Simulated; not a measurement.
## Molecular dynamics of ClH5Sn

Input:

```yaml
crystal:
  periodic: [false, false, false]
  atoms:
    - { symbol: Sn, position_ang: [-0.243045, 0.0, -0.226684] }
    - { symbol: Cl, position_ang: [0.010319, 0.0, 2.732302] }
    - { symbol: H, position_ang: [1.443782, 0.0, 0.000486] }
    - { symbol: H, position_ang: [-0.79828, 1.449684, -0.94482] }
    - { symbol: H, position_ang: [-0.79828, -1.449684, -0.94482] }
    - { symbol: H, position_ang: [-1.836595, 0.0, 0.958641] }
    - { symbol: H, position_ang: [-1.333697, 0.0, 1.742695] }
basis:
  gaussian: { orbitals: def2-mTZVP }
hamiltonian:
  xc: b3lyp
  dispersion: d4
md:
  timestep: 0.5
  n_steps: 200
  ensemble: nve
  temperature: 100.0
  initial_velocities: maxwell_boltzmann
  seed: 11390
```

Run as:

```bash
$ dft run input.yaml --threads 1 --pin off --max-ram 2048MiB --backend cpu --events-out ev --progress --plain --runs-dir out
```

It starts at the highest image of a converged band. Of that band: Neighbouring images differ by up to 1.3 eV, so the band resolves the path poorly. A vibrational analysis at the climbing image gives 2 clearly imaginary modes (1073i, 139i cm⁻¹): a point of higher order, so a lower path passes nearby.

Output, in part (step lines, the closing report, with atoms numbered from 0):

```
md step     0: t =     0.00 fs  T =   100.0 K  F+E_penalty+E_count = -18436.30830252 eV  E_kin = 0.064630 eV  conserved = -18436.24367252 eV  (26 SCF iters)
md step     1: t =     0.50 fs  T =    97.6 K  F+E_penalty+E_count = -18436.30675081 eV  E_kin = 0.063102 eV  conserved = -18436.24364900 eV  (29 SCF iters)
md step     2: t =     1.00 fs  T =    91.1 K  F+E_penalty+E_count = -18436.30248017 eV  E_kin = 0.058873 eV  conserved = -18436.24360763 eV  (29 SCF iters)
md step     3: t =     1.50 fs  T =    81.3 K  F+E_penalty+E_count = -18436.29610566 eV  E_kin = 0.052550 eV  conserved = -18436.24355550 eV  (29 SCF iters)
md step     4: t =     2.00 fs  T =    69.5 K  F+E_penalty+E_count = -18436.28842398 eV  E_kin = 0.044925 eV  conserved = -18436.24349946 eV  (29 SCF iters)
md step     5: t =     2.50 fs  T =    57.0 K  F+E_penalty+E_count = -18436.28030590 eV  E_kin = 0.036861 eV  conserved = -18436.24344521 eV  (29 SCF iters)
md step     6: t =     3.00 fs  T =    45.2 K  F+E_penalty+E_count = -18436.27260281 eV  E_kin = 0.029206 eV  conserved = -18436.24339718 eV  (29 SCF iters)
md step     7: t =     3.50 fs  T =    35.1 K  F+E_penalty+E_count = -18436.26607211 eV  E_kin = 0.022713 eV  conserved = -18436.24335903 eV  (23 SCF iters)
[... lines left out ...]
Total energy: -18437.38146373 eV, -677.5612714862 hartree
Atom 0 at    -0.270847     0.015839    -0.546219 Å, force    -0.964177    -0.725022    -0.402272 eV/Å
Atom 1 at    -0.000432    -0.042842     3.786254 Å, force     2.331517    -0.463781    -0.280724 eV/Å
Atom 2 at     1.034436     0.795059     0.057407 Å, force     0.961936     0.611748     0.561749 eV/Å
Atom 3 at    -0.229465     0.253980    -2.248106 Å, force    -0.148932     0.013005     0.040517 eV/Å
Atom 4 at    -0.112301    -1.676094    -0.249843 Å, force    -0.034111     0.137190    -0.000111 eV/Å
Atom 5 at    -1.733960     0.582523     0.172694 Å, force     0.185139    -0.036490    -0.159673 eV/Å
Atom 6 at     1.370440    -0.314161     3.644866 Å, force    -2.331372     0.463350     0.240514 eV/Å
Dipole moment:     0.290172    -0.025803     0.031683 e Å
```

The steps, from the saved trajectory:

| time (fs) | T (K) | potential energy less start (eV) | conserved less start (meV/atom) |
| --- | --- | --- | --- |
| 0 | 100 | 0.000 | 0.00 |
| 3 | 45 | 0.036 | 0.04 |
| 6 | 34 | 0.043 | 0.04 |
| 9 | 90 | 0.007 | 0.01 |
| 12 | 62 | 0.025 | 0.05 |
| 15 | 157 | -0.037 | 0.05 |
| 18 | 376 | -0.178 | -0.02 |
| 21 | 398 | -0.192 | 0.00 |
| 24 | 607 | -0.329 | -0.13 |
| 27 | 688 | -0.380 | 0.01 |
| 30 | 860 | -0.492 | -0.01 |
| 33 | 999 | -0.582 | -0.12 |
| 36 | 1033 | -0.604 | -0.08 |
| 39 | 1068 | -0.626 | -0.01 |
| 42 | 1106 | -0.650 | 0.00 |
| 45 | 1272 | -0.758 | -0.09 |
| 48 | 1427 | -0.859 | -0.12 |
| 51 | 1380 | -0.827 | 0.01 |
| 54 | 1455 | -0.876 | 0.02 |
| 57 | 1698 | -1.033 | -0.12 |
| 60 | 1703 | -1.036 | -0.08 |
| 63 | 1625 | -0.986 | -0.02 |
| 66 | 1652 | -1.003 | 0.00 |
| 69 | 1745 | -1.064 | -0.09 |
| 72 | 1753 | -1.069 | -0.05 |
| 75 | 1768 | -1.078 | -0.04 |
| 78 | 1729 | -1.053 | 0.02 |
| 81 | 1874 | -1.147 | -0.11 |
| 84 | 1904 | -1.167 | -0.12 |
| 87 | 1704 | -1.036 | 0.03 |
| 90 | 1713 | -1.042 | 0.03 |
| 93 | 1907 | -1.169 | -0.13 |
| 96 | 1859 | -1.138 | -0.07 |
| 99 | 1807 | -1.103 | -0.01 |

All steps were run. The conserved energy stayed within 0.21 meV per atom of its start (net change 0.041 meV per atom), so the integration is sound. The kinetic energy rose, since the run started high on the potential surface and went downhill. It ends in pieces (ClH + H4Sn), so much of that is their flight and rotation, not heat. A run of 0.1 ps of so small a system gives no equilibrium averages. The orbitals stay closed-shell, which can raise the energy where a bond breaks towards radicals; this wasn't checked here.

Between its relaxed ends the band would form Sn1–H6, Cl2–H7 and break Sn1–Cl2, H6–H7. These pairs go: Sn1–H6 1.99 → 1.73 Å, Cl2–H7 1.67 → 1.40 Å, Sn1–Cl2 2.97 → 4.34 Å, H6–H7 0.93 → 4.74 Å. In the last frame they stand as after the step (other bonds may differ from the relaxed reactants and products). It ends as ClH + H4Sn. Pairs count as bonded within 1.25 times the sum of covalent radii (0.12 Å more for H–H).

Last frame:

```xyz
7
Properties=species:S:1:pos:R:3
Sn -0.271 0.016 -0.546
Cl 0.000 -0.043 3.786
H 1.034 0.795 0.057
H -0.230 0.254 -2.248
H -0.112 -1.676 -0.250
H -1.734 0.583 0.173
H 1.370 -0.314 3.645
```

The run took 9.8 min on 1 thread of Arm Neoverse V1, on a shared host, peak memory 0.14 GiB.
